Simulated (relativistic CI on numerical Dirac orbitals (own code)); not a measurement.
**Rf⁸⁵⁺: sensitivity of the levels to the model**

Base calculation: Dirac-Coulomb-Breit CI, KLI orbitals optimised for each configuration, model QED (radiative potential, 1s self-energy scaled to tabulated hydrogen-like ionisation energies), unscaled Slater integrals.

Configuration list (outside the closed core [Ne]): 3s²3p⁶3d, 3s²3p⁵3d², 3s3p⁶3d², 3s²3p⁶4s, 3s²3p⁶4p, 3s²3p⁶4d, 3s²3p⁵3d4s, 3s²3p⁶4f, 3s²3p⁵3d4p, 3s²3p⁵3d4d, 3s²3p⁵3d4f, 3s3p⁶3d4s, 3s²3p⁶5s, 3s²3p⁶5p, 3s3p⁶3d4p, 3s²3p⁶5d, 3s²3p⁶5f, 3p⁶3d²4p, 3s²3p⁶5g, 3s3p⁶3d4d, 3p⁶3d³, 3p⁵3d⁴, 3p⁵3d³4s, 3p⁶3d²4s, 3p⁵3d²4s², 3p⁶3d²4d, 3p⁵3d³4d, 3p⁵3d²4s4d. Double excitations out of closed p, d and f shells are left out; levels of such configurations are missing from the list, as are those of other unlisted configurations, and high levels can miss mixing partners. These lack a partner that the ground configuration has and come out too high: 3s²3p⁵3d4p, 3s²3p⁵3d4f.

The lowest level and the first level of each name with at least 55 % of one term (blank where a level has no safe partner in the second run):

```tsv
Level	Base (eV)	Shift (eV)
3s²3p⁶3d ²D3/2	0.00	0.00
3s²3p⁶3d ²D5/2	373.67	-0.07
3s²3p⁵3d² ⁴D°1/2	408.52	-1.41
3s²3p⁵3d² ⁴G°9/2	768.03	-1.46
3s²3p⁵3d² ²H°11/2	783.66	-1.44
3s²3p⁵3d² ²G°9/2	812.02	-1.42
3s²3p⁵3d² ²F°5/2	851.35	-1.08
3s²3p⁵3d² ²P°1/2	860.08	-1.44
3s²3p⁵3d² ⁴G°11/2	1139.46	-1.47
3s²3p⁵3d² ²H°9/2	2704.61	-1.48
3s3p⁶3d² ⁴F3/2	2708.60	-0.79
3s3p⁶3d² ⁴F7/2	3076.57	-0.90
3s3p⁶3d² ⁴P3/2	3093.23	-0.83
3s3p⁶3d² ²G9/2	3101.46	-0.89
```

At this charge energies of transitions that change n are usually good to better than 1 %, and those within a shell (Δn = 0) to a few per cent.

Question: One thing was changed in a second run, which moved the levels as shown. Which?
A. non-relativistic limit
B. only the first 3 configurations
C. QED terms removed
D. Breit term removed

Answer: B. Only the first 3 configurations. With fewer configurations the levels that remain lose their mixing partners.

LS names give the leading component of a level, which can be under half, so a name can repeat, a term be missing and a line seem to break the LS rules.

Cost: of two timed runs behind this, the shorter took 0.12 s of wall time and the longer 3.2 s, on one thread of Intel Xeon Platinum 8375C (Ice Lake). The hosts were shared with other jobs, which can slow a run.
